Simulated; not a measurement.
Reactions of `C[N](C)[Ga]([NH2])[NH2]`.

Program: an electronic-structure code. Geometries: PBE0-D4/def2-TZVP. ΔE: electronic, gas phase. CCSD(T)/CBS adds triple-zeta CCSD(T) − MP2 to the extrapolated MP2 energy (def2 sets, frozen cores). This one scheme is used for every species. Functionals use def2-TZVPP. B3LYP here is the variant with VWN-RPA as its local correlation; programs differ in this. For Ga, Ge, V outer-core shells are correlated without core-valence functions, which leaves a few kJ/mol of doubt a bond. Scalar relativity is left out up to krypton. Each species was taken in one conformer, which may not be the lowest.

```csv
reaction,B3LYP-D4 (kcal/mol)
`C[N](C)[Ga]([NH2])[NH2]` + H₂S → `[NH2][Ga]([NH2])[SH]` + `CNC`,-14.5
`C[N](C)[Ga]([NH2])[NH2]` + HCl → `[NH2][Ga]([NH2])[Cl]` + `CNC`,-23.3
`C[N](C)[Ga]([NH2])[NH2]` + `C[N](C)[Ge][F]` → `[NH2][Ga]([NH2])[F]` + `C[N](C)[Ge][N](C)C`,4.3
`C[N](C)[Ga]([NH2])[NH2]` + `[NH2][V](=[O])([OH])[OH]` → `C[N](C)[Ga]([NH2])[OH]` + `[NH2][V]([NH2])(=[O])[OH]`,-1.3
```

Q: Give the CCSD(T)/CBS values in the same order. (Estimate.)

A: the program gave: -13.8, -22.1, 4.0, -1.7 kcal/mol.

Largest T1 diagnostic: 0.033, for `[NH2][V](=[O])([OH])[OH]`, so its coupled-cluster energy is less sure.

Wall times of runs on species here: PBE0-D4/def2-TZVP vibrational analysis (10 runs), 1.5 s to 4.1 min each. They ran on 2 to 4 threads of various Arm Neoverse and Intel Xeon processors (where recorded), plus one NVIDIA H100 GPU for one of the runs. Some shared hosts and GPUs; development build.
